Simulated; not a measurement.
Results of a calculation; reference values are marked as such.
Effect of the nuclear size on the seaborgium ion Sg+, [Rn] 5f14 6d3 7s2. Code: a radial shooting solver on a logarithmic mesh with Libxc functionals. Model: Dirac Kohn-Sham, relativistic LDA (MacDonald-Vosko exchange, VWN5 correlation), spin-unpolarised, spherical densities, finite nucleus; open shells fill j = l - 1/2 first; Fermi nuclear charge, rms radius 5.97 fm. The rms radius is varied about that value; shifts are against it.

| rms radius (fm) | total energy shift (eV) | density at nucleus (e/bohr^3) | 1s1/2 shift (meV) | 2s1/2 shift (meV) | 6s1/2 shift (meV) | 6p1/2 shift (meV) | 7s1/2 shift (meV) | 6d3/2 shift (meV) | 7p1/2 (empty) shift (meV) |
|---|---|---|---|---|---|---|---|---|---|
| 5.364 | -272 | 2.188e+07 | -99300 | -19600 | -79.2 | -4.27 | -7.79 | 4.63 | 1.15 |
| 5.7876 | -81.5 | 2.058e+07 | -29700 | -5870 | -23.7 | -1.28 | -2.33 | 1.39 | 0.345 |
| 5.9666 | 0 | 2.009e+07 | 0.000 | 0.000 | 0.000 | 0.000 | 0.000 | 0.000 | 0.000 |
| 6.2232 | 118 | 1.942e+07 | 42900 | 8470 | 34.2 | 1.86 | 3.37 | -2.00 | -0.497 |
| 7.0227 | 491 | 1.763e+07 | 179000 | 35300 | 142 | 7.84 | 14.0 | -8.34 | -2.06 |

Slopes of the eigenvalues against <r^2> in GHz/fm^2, as finite differences over the two radii next to the reference (eigenvalue slopes, not the field-shift constants of lines): 1s1/2 3360000, 2s1/2 663000, 6s1/2 2680, 6p1/2 146, 7s1/2 263, 6d3/2 -156, 7p1/2 (empty) -38.9.

Run times: 5 timed runs behind this needed 0.21 s of wall time each, on one thread (processor not recorded).
